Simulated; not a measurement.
Polarisability of neutral iron, [Ar] 3d6 4s2, at imaginary frequency. Method: scalar-relativistic Kohn-Sham, LB94 model potential, spin-polarised, spherical densities, finite nucleus; open shells are filled with parallel spins first; Fermi nuclear charge, rms radius 3.7377 fm; computed with a radial shooting solver on a logarithmic mesh with Libxc functionals. Response by self-consistent Sternheimer equations with the Hartree and adiabatic LDA kernel, the relativistic mass of each level held fixed and spin-orbit coupling left out.

w (hartree),alpha1(iw) (bohr^3)
0.00266,45.82
0.0143,45.60
0.0360,44.45
0.0697,41.15
0.118,34.84
0.186,26.36
0.280,18.00
0.413,11.48
0.605,7.068
0.892,4.281
1.35,2.533
2.12,1.408
3.59,0.6780
6.94,0.2456
17.5,0.05136

Static values: alpha1 = 45.83 bohr^3 (6.791 angstrom^3; uncoupled 81.85). C6 = 360.8, triple-dipole C9 = 11770 atomic units. One-pole (London) frequency 4 C6 / (3 alpha1^2) = 0.229 hartree, against 0.308 for minus the highest occupied eigenvalue. Recommended static value: 62 bohr^3 (Schwerdtfeger and Nagle, 2023 table).

Timing: the run behind this needed 1.5 s (wall time) on one thread (processor not recorded).
